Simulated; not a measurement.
Pr I, 59 electrons, occupied as [Xe] 4f2.5 6s2 6p0.5 (fractional occupations, a model configuration). Calculated with a radial shooting solver on a logarithmic mesh with Libxc functionals: scalar-relativistic Kohn-Sham, r2SCAN, spin-unpolarised, spherical densities, finite nucleus; meta-GGA in the generalised Kohn-Sham scheme; Fermi nuclear charge, rms radius 4.8919 fm.

Unscreened Slater integrals over Kohn-Sham orbitals (eV).

F0(6p,6p): 4.4442
F2(6p,6p): 2.4242
F0(6p,6s): 4.9079
G1(6p,6s): 3.0891
F0(6p,4f): 5.7933
F2(6p,4f): 0.68810
G2(6p,4f): 0.17892
G4(6p,4f): 0.15805
F0(6p,5p): 5.6532
F2(6p,5p): 1.1258
G0(6p,5p): 0.19540
G2(6p,5p): 0.25814
F0(6s,6s): 5.6287
F0(6s,4f): 7.2675
G3(6s,4f): 0.29826
F0(6s,5p): 7.0283
G1(6s,5p): 0.46328
F0(4f,4f): 23.418
F2(4f,4f): 10.729
F4(4f,4f): 6.6559
F6(4f,4f): 4.7675
F0(4f,5p): 16.431
F2(4f,5p): 6.1669
G2(4f,5p): 3.7055
G4(4f,5p): 2.7653
F0(5p,5p): 14.147
F2(5p,5p): 7.6374

Derived for the open shells (J is the average intra-shell exchange parameter used in DFT+U). 4f: F4/F2 = 0.620, F6/F2 = 0.444, J = (286 F2 + 195 F4 + 250 F6)/6435 = 0.8638 eV. 6p: J = F2/5 = 0.4848 eV.

The run behind this took 0.14 s on one thread (processor not recorded).
